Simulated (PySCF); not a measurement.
H₂O₃Si, SMILES O=[Si](O)O. Heavy atoms are numbered as in [Si:1](=[O:2])([OH:3])[OH:4]. Hydrogens are named by the atom that carries them.

Coordinates come from a B3LYP-D3(BJ)/def2-SVP optimisation. One conformer was computed; it need not be the lowest.

Calculation: PBE/def2-TZVPD run with PySCF.

ESP charges are fitted to the potential on shells at 1.4 to 2.0 van der Waals radii. Atomic charges (e), one atom of each kind:

```tsv
atom	meta-Löwdin	IAO	ESP fit
Si1	1.45	1.54	0.93
O2	-0.79	-0.83	-0.65
O3 (OH)	-0.70	-0.75	-0.53
H on O3	0.37	0.39	0.39
```
